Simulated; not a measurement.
Reactions of CH$_{6}$BClSi, SMILES `BC([SiH3])Cl`.

Gas-phase electronic energies from the program, PBE0-D4/def2-TZVP geometries. CCSD(T)/CBS is the MP2 limit (def2-TZVPP, def2-QZVPP) plus CCSD(T) − MP2 in def2-TZVPP, frozen cores. This one scheme is used for every species. Functionals use def2-TZVPP. Elements past krypton have def2 core potentials. For Br, Te outer-core shells are correlated without core-valence functions, which leaves a few kJ/mol of doubt a bond. Scalar relativity is left out up to krypton. Each species was taken in one conformer, which may not be the lowest. Close contacts that the SMILES don't draw, and that count in the energies: Cl···B 2.13 Å in `BC(C)Cl`.

```tsv
reaction	ωB97M-V (eV)	CCSD/CBS(def2) (eV)	MP2/CBS(def2) (eV)
`BC([SiH3])Cl` + `[CH3][Al]([F])[SH]` → `[CH3][Al]([F])[S][SiH3]` + `BCCl`	-0.53	-0.56	-0.57
`BC([SiH3])Cl` + `CC(Br)Br` → `[SiH3]C(Br)Br` + `BC(C)Cl`	0.06	0.09	0.04
`BC([SiH3])Cl` + `[SiH3]S` → `BC([SiH3])S[SiH3]` + HCl	-0.16	-0.17	-0.25
`BC([SiH3])Cl` + `O[SiH]([SiH3])Cl` → `O[Si]([SiH3])([SiH3])Cl` + `BCCl`	0.13	0.10	0.17
`BC([SiH3])Cl` + CH₃OH → `BC([SiH3])OC` + HCl	0.22	0.31	0.33
`BC([SiH3])Cl` + H₂Te → `[SiH3]C(Cl)[TeH]` + BH₃	0.70	0.58	0.46
`BC([SiH3])Cl` + HCl → `[SiH3]C(Cl)Cl` + BH₃	1.04	1.02	1.00
`BC([SiH3])Cl` + `N=CCF` → `FC/C=N\[SiH3]` + `BCCl`	-0.18	-0.19	-0.18
`BC([SiH3])Cl` → `BCCl` + `[SiH2]`	2.48	2.46	2.76
`BC([SiH3])Cl` + `CB1[SiH2]C[SiH2]1` → `CBC([SiH3])Cl` + `B1[SiH2]C[SiH2]1`	0.00	-0.02	0.00
```

(1) Give the CCSD(T)/CBS values in the same order. (Estimate.)

Largest T1 diagnostic: 0.014, for `[SiH2]`.

Answers

(1) The program gave: -0.55, 0.05, -0.20, 0.10, 0.27, 0.55, 1.01, -0.16, 2.53, -0.02 eV.

Wall-clock times of runs on species here (2 to 14 atoms): CCSD(T)/def2-QZVPP single point (5 runs), 0.95 to 87 s each on 2 threads; CCSD(T)/def2-TZVPP single point (24 runs), 0.25 s to 17 min each on 2 to 4 threads, plus one NVIDIA H100 GPU for one of the runs. They ran on various Arm Neoverse and Intel Xeon processors (where recorded). Some hosts and some GPUs were shared with other jobs. The program was a development build.
